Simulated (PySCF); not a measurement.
**Spinor energies of At⁴⁺ (astatine, charge +4)**

Start: [Xe] 4f14 5d10 6s2 6p1; 6p1/2 filled at m_j = +1/2. Calculated with PySCF 2.14 in x2c-SVPall-2c (7s11p7d2f, 89 functions): generalised Hartree-Fock with the X2C-1e Hamiltonian and a Gaussian nucleus; one run each with spin-orbit coupling (SO) switched off, then screened by Boettger's factors.

```json
{"spinor shell": "1s1/2", "electrons": "2", "ε, spin-free (eV)": "-96322.3", "ε, screened SO (eV)": "-96273.0", "weight of nominal j (screened SO)": "1.000", "rms radius, screened SO (bohr)": "0.0172"}
{"spinor shell": "2s1/2", "electrons": "2", "ε, spin-free (eV)": "-17660.2", "ε, screened SO (eV)": "-17643.9", "weight of nominal j (screened SO)": "1.000", "rms radius, screened SO (bohr)": "0.0695"}
{"spinor shell": "2p1/2", "electrons": "2", "ε, spin-free (eV)": "-15054.3", "ε, screened SO (eV)": "-16945.4", "weight of nominal j (screened SO)": "1.000", "rms radius, screened SO (bohr)": "0.0585"}
{"spinor shell": "2p3/2", "electrons": "4", "ε, spin-free (eV)": "-15054.3", "ε, screened SO (eV)": "-14339.9", "weight of nominal j (screened SO)": "1.000", "rms radius, screened SO (bohr)": "0.0672"}
{"spinor shell": "3s1/2", "electrons": "2", "ε, spin-free (eV)": "-4416.4", "ε, screened SO (eV)": "-4410.4", "weight of nominal j (screened SO)": "1.000", "rms radius, screened SO (bohr)": "0.177"}
{"spinor shell": "3p1/2", "electrons": "2", "ε, spin-free (eV)": "-3666.5", "ε, screened SO (eV)": "-4094.9", "weight of nominal j (screened SO)": "1.000", "rms radius, screened SO (bohr)": "0.169"}
{"spinor shell": "3p3/2", "electrons": "4", "ε, spin-free (eV)": "-3666.5", "ε, screened SO (eV)": "-3499.7", "weight of nominal j (screened SO)": "1.000", "rms radius, screened SO (bohr)": "0.186"}
{"spinor shell": "3d3/2", "electrons": "4", "ε, spin-free (eV)": "-2919.4", "ε, screened SO (eV)": "-2990.5", "weight of nominal j (screened SO)": "1.000", "rms radius, screened SO (bohr)": "0.163"}
{"spinor shell": "3d5/2", "electrons": "6", "ε, spin-free (eV)": "-2919.4", "ε, screened SO (eV)": "-2866.4", "weight of nominal j (screened SO)": "1.000", "rms radius, screened SO (bohr)": "0.167"}
{"spinor shell": "4s1/2", "electrons": "2", "ε, spin-free (eV)": "-1113.5", "ε, screened SO (eV)": "-1111.1", "weight of nominal j (screened SO)": "1.000", "rms radius, screened SO (bohr)": "0.386"}
{"spinor shell": "4p1/2", "electrons": "2", "ε, spin-free (eV)": "-863.90", "ε, screened SO (eV)": "-971.38", "weight of nominal j (screened SO)": "1.000", "rms radius, screened SO (bohr)": "0.388"}
{"spinor shell": "4p3/2", "electrons": "4", "ε, spin-free (eV)": "-863.90", "ε, screened SO (eV)": "-820.86", "weight of nominal j (screened SO)": "1.000", "rms radius, screened SO (bohr)": "0.423"}
{"spinor shell": "4d3/2", "electrons": "4", "ε, spin-free (eV)": "-578.38", "ε, screened SO (eV)": "-593.68", "weight of nominal j (screened SO)": "1.000", "rms radius, screened SO (bohr)": "0.432"}
{"spinor shell": "4d5/2", "electrons": "6", "ε, spin-free (eV)": "-578.38", "ε, screened SO (eV)": "-565.50", "weight of nominal j (screened SO)": "1.000", "rms radius, screened SO (bohr)": "0.438"}
{"spinor shell": "4f5/2", "electrons": "6", "ε, spin-free (eV)": "-265.03", "ε, screened SO (eV)": "-267.15", "weight of nominal j (screened SO)": "1.000", "rms radius, screened SO (bohr)": "0.452"}
{"spinor shell": "4f7/2", "electrons": "8", "ε, spin-free (eV)": "-265.03", "ε, screened SO (eV)": "-260.71", "weight of nominal j (screened SO)": "1.000", "rms radius, screened SO (bohr)": "0.454"}
{"spinor shell": "5s1/2", "electrons": "2", "ε, spin-free (eV)": "-254.49", "ε, screened SO (eV)": "-253.47", "weight of nominal j (screened SO)": "1.000", "rms radius, screened SO (bohr)": "0.844"}
{"spinor shell": "5p1/2", "electrons": "2", "ε, spin-free (eV)": "-179.83", "ε, screened SO (eV)": "-201.29", "weight of nominal j (screened SO)": "1.000", "rms radius, screened SO (bohr)": "0.894"}
{"spinor shell": "5p3/2", "electrons": "4", "ε, spin-free (eV)": "-179.83", "ε, screened SO (eV)": "-170.60", "weight of nominal j (screened SO)": "1.000", "rms radius, screened SO (bohr)": "0.980"}
{"spinor shell": "5d3/2", "electrons": "4", "ε, spin-free (eV)": "-91.230", "ε, screened SO (eV)": "-92.984", "weight of nominal j (screened SO)": "1.000", "rms radius, screened SO (bohr)": "1.17"}
{"spinor shell": "6s1/2", "electrons": "2", "ε, spin-free (eV)": "-61.795", "ε, screened SO (eV)": "-61.495", "weight of nominal j (screened SO)": "0.999", "rms radius, screened SO (bohr)": "1.95"}
{"spinor shell": "6p1/2", "electrons": "1", "ε, spin-free (eV)": "-46.752", "ε, screened SO (eV)": "-50.162", "weight of nominal j (screened SO)": "1.000", "rms radius, screened SO (bohr)": "2.20"}
```

(1) Where does 5d5/2 lie, and what is the 5d spin-orbit splitting (screened SO)?

```
   quantity     spin-free   screened SO
E (hartree)  -22844.73223  -22893.09053
        M_J           1/2           1/2
       ⟨J²⟩         1.248         0.754
       ⟨L²⟩         2.015         2.215
       ⟨S²⟩         0.755         0.957
```

Each row is a mean over spinors that exchange with the open shell spreads, by up to 0.922 eV (6s1/2).

Breit and QED terms are absent; they matter most for the inner s and p1/2 levels.

Densities and radii are taken from the X2C orbitals without a picture-change correction, which distorts them close to the nucleus.

Without spin-orbit coupling the j labels of p, d and f shells carry no meaning; the spin-free column gives the mean over the occupied spinors of each nl shell, and its ⟨J²⟩ belongs to a mixture of degenerate components.

## Answers

(1) At -88.791 eV, 4.193 eV above 5d3/2.

Of two timed runs behind this, the shorter took 2.6 s of wall time and the longer 4.2 s, on one thread of Arm Neoverse V2. The hosts were shared with other jobs. Work shared with other runs, such as the integrals, isn't counted.
